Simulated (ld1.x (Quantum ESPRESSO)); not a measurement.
lawrencium (Lr): ultrasoft pseudisation with Wu–Cohen, fully relativistic reference atom.

```json
{
 "Element": "lawrencium (Lr)",
 "Generator": "ld1.x (Quantum ESPRESSO) 7.5",
 "Type": "ultrasoft",
 "Functional": "Wu–Cohen",
 "Relativity": "fully relativistic",
 "Frozen core": "[Rn]",
 "Valence charge": "17",
 "Reference configuration": "5f14 6d0 7s2 7p1",
 "Partial waves": "7s (bound): rcut 1.80, rcutus 2.40 bohr; 7s channel at 0.15 Ry: rcut 1.80, rcutus 2.40 bohr; 7p (bound): rcut 3.80, rcutus 4.50 bohr; 7p channel at 0.85 Ry: rcut 3.80, rcutus 4.50 bohr; 6d (bound, empty): rcut 2.05, rcutus 2.70 bohr; 6d channel at 0.9 Ry: rcut 2.05, rcutus 2.70 bohr; 5f (bound): rcut 1.15, rcutus 1.25 bohr; 5f channel at 3.4 Ry: rcut 1.15, rcutus 1.25 bohr",
 "Local potential": "all-electron potential smoothed inside 2.50 bohr (lloc = -1)",
 "Core correction": "Bessel-smoothed model core, default radius (core density twice the valence density)",
 "Augmentation charge": "PSQ, radius 0.90 bohr"
}
```

Open shells are filled in proportion to 2j + 1 (rel_dist='average').

Task: Is a potential produced?

Result: No. ld1.x (Quantum ESPRESSO) 7.5 stopped with "chargeps: negative rho": the pseudo-density turned negative during the self-consistent test, most likely because a state had been found with a wrong node count and its wave set to zero before. Before that it printed "Warning: n=1, l=0 expected 0 nodes, found 1".

Timing: the calculation behind this lasted 0.25 s of wall time on one thread (processor not recorded).
